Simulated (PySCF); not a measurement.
**A survey of ¹⁹F NMR shifts**

A single conformation, in vacuum, averaged over atoms made equivalent by symmetry, fast rotation or ring inversion, no relativistic terms. Geometry: GFN2-xTB; shielding tensors at PBE0/pcSseg-1 (GIAO); PySCF 2.14.0 with density-fitted response routines.

Shieldings were converted by a linear fit to measured shifts: ¹⁹F: δ = 146.13 − 0.903σ +14.6 on sp3 carbon (rms 6.0 ppm, 223 shifts, 7.0 ppm with the 5 outliers that the fit left out vs CFCl3, solution or neat liquid). A few per cent of atoms miss by over 2 rms, more outside the fitted compound classes.

Problem. Give the ¹⁹F shifts of `O=C1OC[C@H](C(F)F)O1`, `CS[C@@H]1C[C@@]12C[C@@H]2F`.

Solution. 
| compound | environment | δ (ppm) |
| --- | --- | --- |
| [O:1]=[C:2]1[O:3][CH2:4][C@H:5]([CH:6]([F:7])[F:8])[O:9]1 | F7: fluorine of a CF2 group | -129.1 |
| [O:1]=[C:2]1[O:3][CH2:4][C@H:5]([CH:6]([F:7])[F:8])[O:9]1 | F8: fluorine of a CF2 group | -134.8 |
| CS[C@@H]1C[C@@]12C[C@@H]2F | fluorine on an sp3 carbon | -205.2 |

Problem. Order these by ¹⁹F shift, lowest first.
A. CC[C@@H](F)[C@@H](C)OC
B. CC[C@H]1C=C(F)SC1
C. C#C/C(CO)=C(\C)CF
D. CC1=C[C@@]12COC[C@@H]2F

Solution. C (-206.3 ppm, fluorine on an sp3 carbon), D (-194.0 ppm, fluorine on an sp3 carbon), A (-180.4 ppm, fluorine on an sp3 carbon), B (-116.9 ppm, vinylic fluorine).

Run times: 6 timed runs behind this (PBE0/pcSseg-1 NMR shielding; inputs of 13 to 21 atoms) needed 28 s to 2.4 min of wall time each (median 46 s), on one thread of various Arm Neoverse and Intel Xeon processors (where recorded). Some hosts were shared with other jobs, which can slow a run.
